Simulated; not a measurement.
C2H3AuOSe⁺, that is Au(CO)(SeMe) with one electron fewer. Charge 1, multiplicity 2. Geometry PBE-D4/def2-SVP, that of the neutral singlet.

```xyz
8

Au    0.5643    1.0945    0.9401
C     1.4677    2.7919    0.7164
O     2.0065    3.7967    0.5547
Se   -0.5512   -1.0092    1.2653
C    -0.8250   -1.5739   -0.6162
H    -1.4571   -0.8482   -1.1587
H    -1.3470   -2.5480   -0.5673
H     0.1419   -1.7037   -1.1344
```

In the def2 sets Au takes a core potential; there is no spin–orbit coupling. LC-ωPBE has ω = 0.4 bohr⁻¹.

Estimate the α-spin orbital energies around the gap (eV) with LDA (SPW92)/def2-TZVP, PBE-D4/def2-TZVP, PBE0-D4/def2-TZVP, LC-ωPBE/def2-TZVP, ωB97M-V/def2-TZVP.


```
orbital  LDA (SPW92)/def2-TZVP  PBE-D4/def2-TZVP  PBE0-D4/def2-TZVP  LC-ωPBE/def2-TZVP  ωB97M-V/def2-TZVP
 HOMO−9                 -15.71            -15.60             -17.18             -20.18             -19.55
 HOMO−8                 -15.59            -15.46             -17.00             -19.97             -19.38
 HOMO−7                 -15.11            -14.88             -16.28             -18.99             -18.57
 HOMO−6                 -14.66            -14.45             -15.94             -18.65             -18.29
 HOMO−5                 -13.96            -13.75             -15.07             -17.69             -17.40
 HOMO−4                 -13.52            -13.33             -14.96             -17.66             -17.39
 HOMO−3                 -13.52            -13.33             -14.95             -17.62             -17.25
 HOMO−2                 -13.43            -13.22             -14.50             -17.12             -16.73
 HOMO−1                 -12.60            -12.35             -13.46             -16.10             -15.58
   HOMO                 -12.19            -12.15             -13.45             -15.97             -15.44
   LUMO                  -8.11             -7.83              -6.83              -4.60              -4.80
 LUMO+1                  -7.97             -7.70              -6.67              -4.40              -4.58
 LUMO+2                  -6.20             -5.97              -4.93              -2.58              -2.98
 LUMO+3                  -6.15             -5.87              -4.85              -2.48              -2.80
 LUMO+4                  -4.42             -4.28              -3.48              -1.56              -1.99
 LUMO+5                  -4.19             -3.99              -3.13              -1.14              -1.61
 β HOMO                 -12.46            -12.22             -13.28             -15.81             -15.37
 β LUMO                 -11.24            -10.81              -9.76              -7.28              -7.68
```

Run times: 5 timed runs behind this (inputs of 8 atoms) took 3.5 to 32 s of wall time each (median 9.5 s), on 2 threads of Arm Neoverse V1. Among them: PBE-D4/def2-TZVP single point, 7 s; LC-wPBE/def2-TZVP single point, 9.5 s; PBE0-D4/def2-TZVP single point, 12 s; wB97M-V/def2-TZVP single point, 32 s. Launch command: `dft run in.yaml --threads 2 --pin off --events-out ev --progress --plain --max-ram 4352MiB`. Each time covers all that its run computed. The hosts were shared with other jobs. The program was a development build.
